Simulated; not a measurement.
```yaml
crystal:
  periodic: [false, false, false]
  atoms:
    - {symbol: C, position_ang: [1.513105, -2.218392, -0.915599]}
    - {symbol: C, position_ang: [1.540957, -1.059569, 0.133708]}
    - {symbol: As, position_ang: [-0.705052, -0.817416, 0.322873]}
    - {symbol: Si, position_ang: [-0.944857, 0.505583, -1.726040]}
    - {symbol: N, position_ang: [-0.230683, 0.581808, 1.546962]}
    - {symbol: C, position_ang: [-1.946122, 0.677501, 2.157514]}
    - {symbol: C, position_ang: [0.060793, 1.505184, 1.133292]}
    - {symbol: H, position_ang: [0.876068, -3.278491, -1.072856]}
    - {symbol: H, position_ang: [2.549213, -2.524534, -1.203773]}
    - {symbol: H, position_ang: [1.500017, -1.945029, -2.308769]}
    - {symbol: H, position_ang: [1.931101, -0.425413, -0.370361]}
    - {symbol: H, position_ang: [1.453355, -1.524633, 1.060742]}
    - {symbol: H, position_ang: [0.403981, 1.273866, -2.412202]}
    - {symbol: H, position_ang: [-1.978873, 1.470075, -1.570252]}
    - {symbol: H, position_ang: [-1.286669, -0.422133, -3.221926]}
    - {symbol: H, position_ang: [-1.697795, 1.132533, 3.210821]}
    - {symbol: H, position_ang: [-2.407696, 1.594802, 1.212915]}
    - {symbol: H, position_ang: [-2.481355, -0.102989, 2.255936]}
    - {symbol: H, position_ang: [-0.452342, 2.588434, 0.591093]}
    - {symbol: H, position_ang: [1.404509, 1.430240, 0.786477]}
    - {symbol: H, position_ang: [0.439206, 2.423653, 1.812369]}
basis:
  gaussian: {orbitals: def2-TZVPP}
total_charge: 1
magnetization: {spin_polarized: true, initial_magnetization: 1}
hamiltonian: {xc: {name: revPBE0}, dispersion: d3bj, pseudopotentials: {relativity: none}}
```

```sh
$ dft run in.yaml --threads 4 --pin off --events-out ev --progress --plain --max-ram 41984MiB --backend cuda --devices 0, --max-vram 37GiB
```

It prints (some lines left out):

```
Functional definition: revPBE0
2415 factors; their error is unknown
mean field evaluation 1: about -74521.5991 eV, gradient 8.5e1 eV
mean field evaluation 2: about -74351.0143 eV, gradient 1.8e2 eV
mean field evaluation 4: about -74548.4190 eV, gradient 3.9e1 eV
mean field evaluation 8: about -74556.4839 eV, gradient 9.9e-1 eV
mean field evaluation 16: about -74556.7557 eV, gradient 1.1e-1 eV
mean field evaluation 32: about -74556.7558 eV, gradient 3.3e-5 eV
mean field -74556.75578851 eV, -2739.9102388435 hartree, gradient 1.9e-5 eV, S^2 0.760123; 3 other end points of the search recorded, 0 dependent functions left out
reference -74556.75584335 eV, -2739.9102408591 hartree; 46, 45 occupied and 395, 396 virtual orbitals, 2415 factors
Total energy: -74558.08282018 eV, -2739.9590063580 hartree
```

It took 21 s on 4 threads of an AMD EPYC 7R13 on a shared host and a share of an NVIDIA H100 80 GB, with 1.1 GiB of host memory at the peak.
